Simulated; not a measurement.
Species: Ac V. Configuration: [Hg] 6p5 (the NIST ground configuration).

All-electron calculation, Dirac Kohn-Sham, PBEsol, spin-unpolarised, spherical densities, finite nucleus; open shells are shared between the two j in proportion to 2j + 1; Fermi nuclear charge, rms radius 5.6697 fm. Program: a radial shooting solver on a logarithmic mesh with Libxc functionals.

Energy parts (eV):
part                       energy
total                  -701073.65
kinetic                 843210.95
electron-nucleus      -1792761.45
Hartree                 260524.96
exchange-correlation    -12048.12

Orbitals (lengths in bohr, moments of r in powers of bohr; r(max) is where P^2 peaks):
orbital,occ.,eigenvalue (eV),<r^2>,<r>,r(max)
1s1/2,2,-106758.0,0.0002876,0.01434,0.008620
2s1/2,2,-19718.79,0.004259,0.05947,0.05106
2p1/2,2,-19011.99,0.002952,0.04833,0.03672
2p3/2,4,-15764.20,0.004121,0.05815,0.04527
3s1/2,2,-4942.769,0.02754,0.1547,0.1439
3p1/2,2,-4618.029,0.02480,0.1455,0.1334
3p3/2,4,-3876.526,0.03098,0.1633,0.1505
3d3/2,4,-3349.485,0.02335,0.1411,0.1160
3d5/2,6,-3196.425,0.02500,0.1463,0.1206
4s1/2,2,-1253.947,0.1289,0.3377,0.3210
4p1/2,2,-1108.541,0.1291,0.3366,0.3172
4p3/2,4,-918.4873,0.1576,0.3725,0.3508
4d3/2,4,-683.3127,0.1588,0.3710,0.3393
4d5/2,6,-648.0643,0.1680,0.3820,0.3491
4f5/2,6,-339.7843,0.1665,0.3761,0.2998
4f7/2,8,-330.9045,0.1713,0.3816,0.3041
5s1/2,2,-296.4097,0.5712,0.7147,0.6750
5p1/2,2,-241.5081,0.6274,0.7474,0.6974
5p3/2,4,-198.7069,0.7684,0.8273,0.7697
5d3/2,4,-118.3206,1.009,0.9423,0.8434
5d5/2,6,-112.0996,1.072,0.9713,0.8679
6s1/2,2,-73.9745,2.743,1.570,1.454
6p1/2,1.66667,-58.0885,3.365,1.737,1.588
6p3/2,3.33333,-50.5070,4.121,1.923,1.763

The highest occupied level is 6p3/2 at -50.507 eV. Summed over all electrons, <r^2> = 46.44 bohr^2, which gives a Langevin (diamagnetic) susceptibility term of -36.8 x 10^-6 cm^3/mol.

The calculation behind this needed 0.16 s on one thread (processor not recorded).
